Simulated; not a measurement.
Results of a calculation; reference values are marked as such.
Ni, configuration [Ar] 3d8 4s2 (the NIST ground configuration).

Code: a radial shooting solver on a logarithmic mesh with Libxc functionals. Model: non-relativistic Kohn-Sham, r2SCAN, spin-polarised, spherical densities, point nucleus; open shells are filled with parallel spins first; meta-GGA in the generalised Kohn-Sham scheme.

Energy parts (hartree):
| part | energy |
|---|---|
| total | -1508.21455 |
| kinetic | 1507.09363 |
| electron-nucleus | -3599.73115 |
| Hartree | 647.36321 |
| exchange-correlation | -62.94025 |

Orbitals (lengths in bohr, moments of r in powers of bohr; <r^-3> diverges for s and p1/2; r(max) is where P^2 peaks):
| orbital | occ. | eigenvalue (hartree) | <r^-3> | r(max) |
|---|---|---|---|---|
| 1s down | 1 | -299.4375 | - | 0.03615 |
| 1s up | 1 | -299.4373 | - | 0.03615 |
| 2s up | 1 | -35.77043 | - | 0.2074 |
| 2s down | 1 | -35.71498 | - | 0.2073 |
| 2p up | 3 | -31.15985 | 597.6 | 0.1662 |
| 2p down | 3 | -31.11854 | 598.7 | 0.1661 |
| 3s up | 1 | -4.15904 | - | 0.6465 |
| 3s down | 1 | -4.05106 | - | 0.6473 |
| 3p up | 3 | -2.73222 | 75.41 | 0.6502 |
| 3p down | 3 | -2.62472 | 74.51 | 0.6514 |
| 3d up | 5 | -0.39082 | 7.120 | 0.6294 |
| 3d down | 3 | -0.29303 | 6.799 | 0.6349 |
| 4s up | 1 | -0.21680 | - | 2.259 |
| 4s down | 1 | -0.20522 | - | 2.328 |
| 4p up | 0 | -0.03499 | 2.469 | 2.958 |
| 4p down | 0 | -0.03384 | 2.136 | 3.073 |

The highest occupied level is 4s down at -5.584 eV. For comparison, the ionisation energy in NIST's Atomic Spectra Database is 7.640 eV (measured). In exact Kohn-Sham theory the highest level is minus the ionisation energy, but local and semilocal functionals leave it too shallow, through self-interaction and a potential that decays too fast; potentials with the right tail come closer.

The run behind this took 0.26 s of wall time on one thread (processor not recorded).
